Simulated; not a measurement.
Values are calculated unless marked as measured or tabulated.
Species: Rg I. Configuration: [Rn] 5f14 6d10 7d1 (a chosen configuration; the ground configuration is not known). Code: a radial shooting solver on a logarithmic mesh with Libxc functionals. Model: scalar-relativistic Kohn-Sham, exchange-only PBE, spin-polarised, spherical densities, point nucleus; open shells are filled with parallel spins first (spin-orbit coupling, left out, can overturn this in heavy ions).

Unscreened Slater integrals over Kohn-Sham orbitals (hartree). They are taken over the spin-up orbitals. Empty in this configuration: 7s.

| integral | value |
|---|---|
| F0(7d,7d) | 0.085689 |
| F2(7d,7d) | 0.046252 |
| F4(7d,7d) | 0.030549 |
| F0(7d,6d) | 0.11016 |
| F2(7d,6d) | 0.0088761 |
| F4(7d,6d) | 0.0024887 |
| G0(7d,6d) | 0.0013906 |
| G2(7d,6d) | 0.0016047 |
| G4(7d,6d) | 0.0012525 |
| F0(7d,6p) | 0.11088 |
| F2(7d,6p) | 0.0050749 |
| G1(7d,6p) | 0.0022848 |
| G3(7d,6p) | 0.0015049 |
| F0(7d,5f) | 0.11134 |
| F2(7d,5f) | 0.0026382 |
| F4(7d,5f) | 0.00080821 |
| G1(7d,5f) | 0.00052205 |
| G3(7d,5f) | 0.00048599 |
| G5(7d,5f) | 0.00039751 |
| F0(7d,7s) | 0.10945 |
| G2(7d,7s) | 0.0017509 |
| F0(6d,6d) | 0.49957 |
| F2(6d,6d) | 0.26094 |
| F4(6d,6d) | 0.17302 |
| F0(6d,6p) | 0.58544 |
| F2(6d,6p) | 0.27927 |
| G1(6d,6p) | 0.30838 |
| G3(6d,6p) | 0.19358 |
| F0(6d,5f) | 0.63494 |
| F2(6d,5f) | 0.18085 |
| F4(6d,5f) | 0.088473 |
| G1(6d,5f) | 0.060123 |
| G3(6d,5f) | 0.053929 |
| G5(6d,5f) | 0.043489 |
| F0(6d,7s) | 0.41030 |
| G2(6d,7s) | 0.14964 |
| F0(6p,6p) | 0.75015 |
| F2(6p,6p) | 0.41073 |
| F0(6p,5f) | 0.88074 |
| F2(6p,5f) | 0.35568 |
| G2(6p,5f) | 0.17157 |
| G4(6p,5f) | 0.13673 |
| F0(6p,7s) | 0.44664 |
| G1(6p,7s) | 0.050726 |
| F0(5f,5f) | 1.2353 |
| F2(5f,5f) | 0.62966 |
| F4(5f,5f) | 0.41995 |
| F6(5f,5f) | 0.31218 |
| F0(5f,7s) | 0.46800 |
| G3(5f,7s) | 0.018754 |
| F0(7s,7s) | 0.36498 |

Derived for the open shells (J is the average intra-shell exchange parameter used in DFT+U). 7d: Racah B = F2/49 - 5 F4/441 = 0.0005976 hartree, C = 35 F4/441 = 0.002425 hartree, C/B = 4.06, F4/F2 = 0.660, J = (F2 + F4)/14 = 0.005486 hartree.

The run behind this took 0.56 s of wall time on one thread (processor not recorded).
